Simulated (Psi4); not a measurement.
C$_{2}$H$_{3}$O (SMILES [CH2-]C=O), charge -1, singlet, at a GFN2-xTB geometry (a gas-phase anion, which may not be bound at this level); CAM-B3LYP/def2-SVP run with Psi4 1.11.

A correct input:

Input for Psi4:
```
memory 2 GB

molecule mol {
-1 1
O     1.141200    0.272756   -0.378289
C     0.014000    0.309029    0.190071
H    -0.191327    1.207477    0.861678
C    -1.018797   -0.564135    0.133479
H    -1.935236   -0.392994    0.685796
H    -0.974250   -1.465896   -0.462465
}

set {
  basis def2-svp
  reference rks
}

energy('cam-b3lyp')
print_variables()
```

It converges to -153.02575 Eh.

Edit:
```diff
 -1 1
-O     1.141200    0.272756   -0.378289
-C     0.014000    0.309029    0.190071
-H    -0.191327    1.207477    0.861678
-C    -1.018797   -0.564135    0.133479
-H    -1.935236   -0.392994    0.685796
-H    -0.974250   -1.465896   -0.462465
+O     1.14119970    0.27275617   -0.37828883
+C     0.01399973    0.30902939    0.19007090
+H    -0.19132679    1.20747699    0.86167798
+C    -1.01879722   -0.56413534    0.13347947
+C    -1.01879722   -0.56413534    0.13347947
+H    -1.93523585   -0.39299447    0.68579554
+H    -0.97425000   -1.46589618   -0.46246509
 }
```

Question: Predict the outcome of the edited job.

Answer: The line of atom 4 was pasted twice. The program stops before any SCF cycle: `qcelemental.exceptions.ValidationError: Following atoms are too close: [(3, np.int64(4), np.float64(0.0))]`.

Edit:
```diff
-energy('cam-b3lyp')
+energy('cam-b3lpy')
 print_variables()
```

Question: Predict the outcome of the edited job.

Answer: The functional is misspelt as cam-b3lpy. The program stops before any SCF cycle: `psi4.driver.p4util.exceptions.MissingMethodError: Method=cam-b3lpy is not available for any derivative level. Did you mean? cam-b3lyp`.

Edit:
```diff
 -1 1
-O     1.141200    0.272756   -0.378289
-C     0.014000    0.309029    0.190071
-H    -0.191327    1.207477    0.861678
-C    -1.018797   -0.564135    0.133479
-H    -1.935236   -0.392994    0.685796
-H    -0.974250   -1.465896   -0.462465
+O     2.15655489    0.51543446   -0.71486228
+C     0.02645566    0.58398091    0.35918195
+H    -0.36155523    2.28180081    1.62833539
+C    -1.92524772   -1.06606129    0.25223964
+H    -3.65706574   -0.74265192    1.29596575
+H    -1.84106568   -2.77014231   -0.87393236
 }
```

Question: What happens when this is run?

Answer: Coordinates in bohr were typed where the program reads ångström. The run ends without an error, but with the wrong result: -152.14290 Eh against -153.02575 Eh for the correct input (554.0 kcal/mol). Signs: nuclear repulsion 33.66 Eh in place of 63.61 Eh.

Edit:
```diff
-}
```

Question: What happens when this is run?

Answer: The molecule block isn't closed. The program stops before any SCF cycle: `SyntaxError: '{' was never closed`.
